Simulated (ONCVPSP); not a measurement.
# Ac (Z = 89) ONCV: all-electron and pseudo phase curves

actinium (Ac), optimised norm-conserving Vanderbilt (ONCV), made with ONCVPSP 4.0.1 (PBE, scalar-relativistic). Core [Xe] 4f14 5d10, reference 6s2 6p6 6d1 7s2. Waves: 6s+7s: rc 2.80 bohr, ncon 4, nbas 8, qcut 3.5 1/bohr, 2 projectors; 6p: rc 3.15 bohr, ncon 3, nbas 7, qcut 5.1 1/bohr, 2 projectors, debl 3.1 Ha; 6d: rc 2.95 bohr, ncon 4, nbas 8, qcut 3.1 1/bohr, 2 projectors, debl 1.7 Ha; f scattering state at 0.26 Ha: rc 2.95 bohr, ncon 4, nbas 8, qcut 3.7 1/bohr, 2 projectors, debl 3.6 Ha. Local part: polynomial inside 2.50 bohr (lpopt 5, dvloc0 6 Ha). Core correction: polynomial model core, fcfact 0.7.

In the f channel the program set the typed energies aside and used 0.001, 3.601 Ha.

The phase is arctan(r·R′/R) of the radial function R(r), unwrapped; energies in Ha, scanned from -3 to 5 Ha. A pole is an energy at which the radial function vanishes at the test radius. The pseudo phase is shifted by a multiple of π to meet the all-electron one at the reference energy, and phase errors are pseudo minus all-electron; the curves can meet again beyond the range given. Levels narrower than the energy grid can be missing from the lists of poles. Where the grid stepped over a known ghost or core level, its pole and its step of π were put in at the level’s energy.

```csv
channel,radius (bohr),reference energy (Ha),"poles, all-electron","poles, pseudo",unbroken range about the reference energy with phases within 0.05 rad,phase error 1 Ha above the reference energy (rad)
s,2.85,-0.14,"-1.40, 1.91","-1.40, 1.87",below 3.0,-0.002
p,3.19,-0.74,"-0.62, 1.96","-0.62, 1.95",below 0.2,-0.059
d,2.99,-0.08,"-2.94, 0.59, 3.82","0.58, 3.54",-2.9 to 3.9,-0.001
f,2.99,0.00,"0.13, 2.19","0.29, 4.81",0.0 to 0.1,+2.272
```

Note: ghosts flagged at negative energy: f at -2886.2 eV; GHOST(+) flagged for f at 401.9 eV, f at 589.0 eV. A true bound ghost makes a file unfit for plane-wave use.

Phases in the f channel:

```csv
E (Ha),all-electron,pseudo
-2.98,1.417,1.461
-2.54,1.403,1.455
-2.10,1.384,1.448
-1.66,1.358,1.438
-1.22,1.318,1.422
-0.78,1.241,1.392
-0.34,0.985,1.275
0.10,-1.508,-1.437
0.54,-2.117,-1.627
0.98,-3.875,-1.668
1.42,-4.488,-1.694
1.86,-4.644,-1.719
2.30,-4.733,-1.752
2.74,-4.822,-1.808
3.18,-5.000,-1.954
3.62,-6.304,-3.164
4.06,-7.560,-4.511
4.50,-7.723,-4.668
4.94,-7.789,-4.726
```

Run time: the ONCVPSP run behind this took 4.7 s (wall time) on one thread (processor not recorded).
